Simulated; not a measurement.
PBE against PBE0 for GeH3(iBu). Each level is taken at its own relaxed geometries (where no basis is named, def2-TZVP; DFT functionals carry a dispersion term only where D3 is named).

The structure compared is the lowest at PBE0 among those that both levels reach and that pass the checks made (modes over 15 cm⁻¹, clear bonding, no singlet with degenerate open orbitals and, where defined, T1 under 0.022 for singlets or 0.03 for open shells and <S²> within 0.1 of the pure value). Its geometry at PBE0:

```xyz
17

Ge     1.9526     0.8188    -0.0354
C      0.5588    -0.0675     1.0365
C     -0.7653    -0.4185     0.3546
C     -0.5844    -1.4252    -0.7727
C     -1.5101     0.8177    -0.1295
H      3.1719     1.0565     0.8753
H      2.4106    -0.0427    -1.2267
H      1.4919     2.1842    -0.5783
H      0.3742     0.5903     1.8921
H      1.0213    -0.9739     1.4407
H     -1.3916    -0.8966     1.1202
H     -0.0025    -1.0004    -1.5961
H     -1.5512    -1.7337    -1.1788
H     -0.0637    -2.3225    -0.4278
H     -0.9628     1.3236    -0.9306
H     -1.6554     1.5392     0.6789
H     -2.4947     0.5509    -0.5222
```
Charge 0, spin multiplicity 1.

```tsv
quantity	PBE	r2SCAN	B3LYP (VWN5)	PBE0	PBE − PBE0
mean C–C bond of the singlet (Å)	1.535	1.529	1.534	1.525	+0.010
mean C–Ge bond of the singlet (Å)	1.986	1.970	1.985	1.969	+0.017
mean C–H bond of the singlet (Å)	1.102	1.095	1.094	1.094	+0.007
mean Ge–H bond of the singlet (Å)	1.550	1.536	1.542	1.540	+0.010
highest mode of the singlet (cm⁻¹)	3035	3099	3085	3119	-83
harmonic zero-point energy of the singlet (kcal/mol)	88.19	90.57	90.56	90.97	-2.78
```

Singlets are unrestricted at PBE, r2SCAN, B3LYP (VWN5), PBE0. Only some starts were tried; other isomers or loose complexes may lie lower. Multiplicity 3 is left out (a mode under 15 cm⁻¹ at PBE0). Multiplicity 5 is left out (unconverged or unlike at the two levels, or too high above the lowest end found). Modes are matched by rank, not by symmetry. 

PBE0 is itself an approximate functional, so these are differences between two approximations. Differences are taken before rounding.
Bonds are judged by distance (1.2 times the sum of covalent radii, 1.32 for bridging hydrogen, 1.5 where pieces are held stiffly; atoms across a flat four-ring of two O, N, S or halogen bridges, and doubly bridged s-block atoms, are not joined).
